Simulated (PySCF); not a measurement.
Compound: C₄H₈FO₂S (doublet state).
Z-matrix (Å and degrees, GFN2-xTB geometry), rows numbered from 1:
```
C 
O   1  1.4050
C   2  1.4206  1  112.77
C   3  1.4911  2  109.14  1  -178.71
S   4  1.7351  3  121.06  2  -131.39
O   4  1.3849  3  121.56  2    79.78
C   6  1.3681  4  118.29  3   -23.51
F   7  1.3796  6  111.16  4    81.04
H   1  1.0970  2  111.20  3    61.65
H   1  1.0877  2  106.38  3  -178.99
H   1  1.0968  2  111.19  3   -59.71
H   3  1.1055  2  109.06  1   -56.80
H   3  1.1001  2  109.75  1    61.24
H   5  1.3367  4   95.63  3    47.81
H   7  1.0952  6  107.35  4  -162.92
H   7  1.0991  6  113.14  4   -38.40
```

The hyperfine couplings belong to this conformer and change with its torsions.

As a line formula: `COC[C](S)OCF` [radical].

Level of theory: PySCF 2.14.0, UKS B3LYP, pcH-1 on C F H O S, non-relativistic, mean-field spin-orbit, GIAO. One conformer (not necessarily the lowest) at the GFN2-xTB geometry, without solvent, vibrations or thermal averaging. Couplings are sensitive to structure, and on GFN2-xTB geometries they can be far from those on DFT ones. No stability test was run, so a lower SCF solution isn't excluded.

Question: The isotropic 17O couplings are -50.8, -13.5 MHz. Assign them to O2; O6.

Answer: 
```
site  a_iso (MHz)  ρ(0) (bohr⁻³)         position  distance from C4 (Å)  spin population  largest |T| (MHz)
  O2        -50.8        +0.0839  2 bonds from C4                  2.37            +0.01                5.6
  O6        -13.5        +0.0222   1 bond from C4                  1.38            +0.07               42.7
```

ρ(0) is the spin density at the nucleus and T the dipolar tensor; a_iso includes a spin–orbit part; entries for several nuclei are means. Largest spin populations (Mulliken): C4 (+0.78), S5 (+0.10) and O6 (+0.07). No atom but C4 exceeds +0.15. The angles at C4 add up to 353.4°, so it is slightly pyramidal.

Means are taken over nuclei equivalent by connectivity, which assumes that they swap fast. The 1H value of +30.3 MHz is a mean of couplings from -0.5 to 61.2 MHz in this one geometry, not an average over conformers. The 1H value of +0.7 MHz is a mean of couplings from -2.2 to 3.6 MHz in this one geometry, not an average over conformers.

Cost: the PySCF run behind this (16 atoms in its input) needed 1.8 min on one thread of Arm Neoverse V1, with a peak memory of 0.97 GiB. The host was shared, so the time is rough.
